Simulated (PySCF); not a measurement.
## Working out the ionisation energy of Po⁺

Po⁺ [Xe] 4f14 5d10 6s2 6p3 (4S) → Po²⁺ [Xe] 4f14 5d10 6s2 6p2 (3P). Calculation: PySCF 2.14, in x2c-TZVPPall with one added diffuse shell each of s, p, d, f type (12s8p7d4f, 99 functions); the spin-free X2C one-electron Hamiltonian (Gaussian nucleus). Frozen: [Xe] 4f14 5d10. Energies in hartree (1 hartree = 27.21139 eV):

```csv
part,Po⁺ (lower),Po²⁺ (upper)
UHF,-22191.262027,-22190.618429
CCSD correlation,-0.060987,-0.047913
(T),-0.001470,-0.000779
```

**Question.** What does Hartree-Fock give?

**Answer.** (-22190.618429) − (-22191.262027) = 0.643598 hartree = 17.513 eV.

**Question.** What do CCSD and CCSD(T) give?

**Answer.** The CCSD correlation energies differ by 0.013074 hartree = 0.356 eV and the triples by 0.000691 hartree = 0.019 eV, so CCSD gives 17.869 eV and CCSD(T) 17.888 eV.

Reference: 19.3 ± 1.7 eV (semi-empirical (NIST evaluation); NIST Atomic Spectra Database, ionization energies), between the lowest levels; spin-orbit coupling is absent from the calculation.

What remains against the reference includes basis incompleteness, the frozen core and higher excitations.
